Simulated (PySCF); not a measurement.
Order these species by their calculated properties.

Each SMILES stands for a single optimised conformer of the isolated species, non-relativistic unless stated; the electronic structure was computed with PySCF and density fitting.

Dipoles, sizes and rotational constants follow the conformer. The torsions of the flexible species, by atom-mapped SMILES:
- `[CH3:1][C:2]([CH3:3])([CH3:4])[P:5]([PH2:6])[PH2:7]`: C1–C2–P5–P6 41°, H–P6–P5–C2 175°, H–P6–P5–C2 83°, H–P7–P5–C2 168°, H–P7–P5–C2 -100°
- `[CH3:1][S:2][Si:3]([O:4][SiH3:5])([O:6][SiH3:7])[O:8][SiH3:9]`: C1–S2–Si3–O4 -56°, S2–Si3–O4–Si5 175°, S2–Si3–O6–Si7 180°, S2–Si3–O8–Si9 -160°
- `[SiH3:1][O:2]/[CH:3]=[CH:4]/[CH2:5][SiH2:6][O:7][SiH3:8]`: Si1–O2–C3–C4 168°, C3–C4–C5–Si6 100°, C4–C5–Si6–O7 -47°, C5–Si6–O7–Si8 28°
- `[CH3:1][CH2:2][S:3][C@@H:4]1[CH2:5][Si@@H:6]1[S:7][CH3:8]`: C1–C2–S3–C4 64°, C2–S3–C4–C5 135°, C5–Si6–S7–C8 76°
- `[CH2:1]=[CH:2][c:3]1[cH:4][n:5]([SiH:6]([CH3:7])[CH3:8])[n:9][n:10]1`: C1–C2–C3–C4 -1°, C4–N5–Si6–C7 157°
- `[CH3:1][c:2]1[p:3][cH:4][p:5][c:6]([N:7]([CH3:8])[CH3:9])[p:10]1`: P5–C6–N7–C8 179°
- `[CH2:1]=[CH:2][C:3](=[CH2:4])[C@H:5]([O:6][CH3:7])[C:8]([F:9])([F:10])[F:11]`: C1–C2–C3–C4 174°, C2–C3–C5–O6 -147°, C3–C5–O6–C7 168°, C3–C5–C8–F9 76°
- `[CH3:1][CH:2]([CH3:3])[c:4]1[n:5][n:6][n:7][cH:8][c:9]1[SiH3:10]`: C1–C2–C4–N5 72°
- `[CH3:1][c:2]1[n:3][n:4][n:5]([SiH3:6])[c:7]1[CH:8]1[CH2:9][CH2:10]1`: N5–C7–C8–C9 71°
- `[CH2:1]=[CH:2][O:3][Si@:4]([OH:5])([SiH3:6])[CH2:7][SiH3:8]`: C1–C2–O3–Si4 -5°, C2–O3–Si4–O5 64°, O3–Si4–C7–Si8 -56°, H–O5–Si4–O3 54°
- `[CH3:1][CH2:2][S:3](=[O:4])(=[O:5])[N-:6][S:7]([CH3:8])(=[O:9])=[O:10]`: C1–C2–S3–O4 -179°, C2–S3–N6–S7 -74°, S3–N6–S7–C8 -75°

The conformers of `O=C(O)[C@@H]1CCOCO1`, `FC(F)[C@@H]1[C@H]2O[C@H]2CC[C@H]1F` and `CC(=O)OC1OCCO1` aren't listed.

**Question.** Rank by HOMO–LUMO gap, highest first (PBE0/pcSseg-1 at GFN2-xTB geometries).
A. `CCS[C@@H]1C[Si@@H]1SC`
B. `C=Cc1cn([SiH](C)C)nn1`
C. `[SiH3]O/C=C/C[SiH2]O[SiH3]`
D. `CC(C)(C)P(P)P`
E. `FC(F)[C@@H]1[C@H]2O[C@H]2CC[C@H]1F`
F. `O=C(O)[C@@H]1CCOCO1`
G. `CN(C)c1pcpc(p1)C`
H. `CS[Si](O[SiH3])(O[SiH3])O[SiH3]`

**Answer.** E (9.44 eV), F (7.56 eV), C (6.67 eV), H (6.31 eV), D (6.09 eV), B (5.89 eV), A (5.74 eV), G (3.84 eV).

**Question.** Rank by dipole moment, highest first (PBE0/pcSseg-1 at GFN2-xTB geometries).
A. `CC(C)(C)P(P)P`
B. `C=CC1=CN([SiH](C)C)N=N1`
C. `CS[Si](O[SiH3])(O[SiH3])O[SiH3]`
D. `C=CC(=C)[C@H](OC)C(F)(F)F`
E. `CC1=C(C2CC2)N([SiH3])N=N1`
F. `CC1=PC(N(C)C)=PC=P1`
G. `CCS[C@@H]1C[Si@@H]1SC`
H. `CC(c1c([SiH3])cnnn1)C`

**Answer.** H (4.98 D), E (4.60 D), B (4.19 D), F (3.49 D), C (3.03 D), G (2.24 D), D (1.81 D), A (1.01 D).

**Question.** Give the two extremes of that set in atomic units.

**Answer.** `CC(C)(C)P(P)P`: 0.40 au; `CC(C)c1nnncc1[SiH3]`: 1.96 au.

**Question.** Rank by smallest rotational constant, lowest first (GFN2-xTB).
A. `CCS(=O)(=O)[N-]S(C)(=O)=O`
B. `CC(C)(C)P(P)P`
C. `Cc1nnn([SiH3])c1C1CC1`
D. `[Si@@](C[SiH3])(OC=C)(O)[SiH3]`
E. `CS[Si](O[SiH3])(O[SiH3])O[SiH3]`

**Answer.** E (0.532 GHz), D (0.624 GHz), C (0.676 GHz), A (0.737 GHz), B (0.925 GHz).

**Question.** Give the two extremes of that set in cm⁻¹.

**Answer.** `CS[Si](O[SiH3])(O[SiH3])O[SiH3]`: 0.0177 cm⁻¹; `CC(C)(C)P(P)P`: 0.0309 cm⁻¹.

**Question.** Rank by HOMO energy, lowest first (PBE0/pcSseg-1 at GFN2-xTB geometries).
A. `FC(F)[C@@H]1[C@H]2O[C@H]2CC[C@H]1F`
B. `CC(C)(C)P(P)P`
C. `C=Cc1cn([SiH](C)C)nn1`
D. `C=CO[Si@](O)([SiH3])C[SiH3]`
E. `CC(=O)OC1OCCO1`

**Answer.** A (-8.11 eV), E (-7.98 eV), D (-7.06 eV), C (-6.64 eV), B (-6.16 eV).

**Question.** Give the two extremes of that set in hartree.

**Answer.** `FC(F)[C@@H]1[C@H]2O[C@H]2CC[C@H]1F`: -0.298 Eh; `CC(C)(C)P(P)P`: -0.226 Eh.

Timing: 14 timed runs behind this (PBE0/pcSseg-1 NMR shielding; inputs of 17 to 21 atoms) needed 30 s to 2.3 min of wall time each (median 58 s), on one thread of various AMD EPYC, Arm Neoverse and Intel Xeon processors (where recorded). Some hosts were shared, so the times are rough.
